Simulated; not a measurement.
Reaction (substitution at a C–Si bond): `C[SiH]([SiH3])[SeH]` + `O[Si]O` → `CO[Si]O` + `[SiH3][SiH2][SeH]`

Gas-phase electronic energies from the program, PBE0-D4/def2-TZVP geometries. CBS: MP2 limit from def2 TZ/QZ plus the TZ coupled-cluster correction, frozen cores. This one scheme is used for every species. Functionals use def2-TZVPP. For Se outer-core shells are correlated without core-valence functions, which leaves a few kJ/mol of doubt a bond. Scalar relativity is left out up to krypton. Each species was taken in one conformer, which may not be the lowest.

```tsv
species	r2SCAN-D4 energy (Eh)
`C[SiH]([SiH3])[SeH]`	-3023.43607
`O[Si]O`	-441.19023
`CO[Si]O`	-480.47341
`[SiH3][SiH2][SeH]`	-2984.11495
```

**Question.** Work out ΔE.

**Answer.** ΔE = (-480.47341) + (-2984.11495) − (-3023.43607) − (-441.19023) = 0.03794 Eh = +99.6 kJ/mol. CCSD(T)/CBS gives +101.8 kJ/mol.

Largest T1 diagnostic among the species: 0.015.

In def2-TZVPP, CCSD(T) changes the Hartree–Fock value by +15.0 kJ/mol (the triples alone add +1.2 kJ/mol) and MP2 changes it by +23.3 kJ/mol. The D4 term adds +4.4 kJ/mol with B3LYP and +2.6 kJ/mol with PBE0; it sums over pairs of atoms, weighted by their polarisabilities, and B3LYP, whose exchange is more repulsive, gets the larger term.

B3LYP here is the variant with VWN-RPA as its local correlation; programs differ in this.

Wall times of runs on species here (5 to 12 atoms): PBE0-D4/def2-TZVPP single point (4 runs), 0.6 to 4.9 s each on 2 to 4 threads; PBE0-D4/def2-TZVP vibrational analysis (3 runs), 16 s to 3 min each on 2 threads. The processor was Arm Neoverse V1 (where recorded). Some hosts were shared with other jobs. The program was a development build.
